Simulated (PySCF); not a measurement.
Coordinates in bohr (charge 0 multiplicity 1):
```
Th    0.0000    0.0000    0.0000
O     0.0000    0.0000    3.5539
O     0.0000    0.0000   -3.5539
```

All numbers come from PySCF, PBE0, basis Th Stuttgart RSC 1997 with ECP60, O def2-TZVP (scalar-relativistic core potentials, no spin–orbit coupling, density fitting).

This geometry of ThO2 is a stationary point at this level.

**Question.** What is the point group?

**Answer.** D∞h.

**Question.** Is it a minimum?

**Answer.** No: it has 2 imaginary modes (one degenerate set), at 137i cm⁻¹ (πu).

**Question.** List the harmonic modes with their infrared intensities.

**Answer.** 
| symmetry | ω (cm⁻¹) | IR (km/mol, summed over degenerate members) |
| --- | --- | --- |
| πu | 137i | – |
| σg+ | 783 | 0.0 |
| σu+ | 792 | 674 |

**Question.** What are the dipole moment and the gap between the highest occupied and lowest empty levels?

**Answer.** 0.00 D and 3.67 eV.

**Question.** Give the atomic charges and bond orders.

**Answer.** 
```csv
atom,Mulliken,Löwdin,polar tensor,Mayer order to Th1
Th1,1.27,0.69,2.44,–
"O2,3",-0.63,-0.34,-1.22,2.00
```

In D∞h the vibrations span πu + σg+ + σu+. The σg+ mode carries no infrared intensity, as symmetry demands. With a centre of inversion only u modes can be infrared active and only g modes Raman active.

This need not be the most stable arrangement of these atoms. At this level a singlet minimum of C2v symmetry lies 37 kJ/mol below this structure. No spin–orbit coupling is included, which matters more the heavier the element.

Time and hardware: of two timed runs behind this (inputs of 3 atoms), the shorter needed 30 s of wall time and the longer 50 s, on 4 threads of Arm Neoverse V2. The hosts were shared with other jobs, which can slow a run.
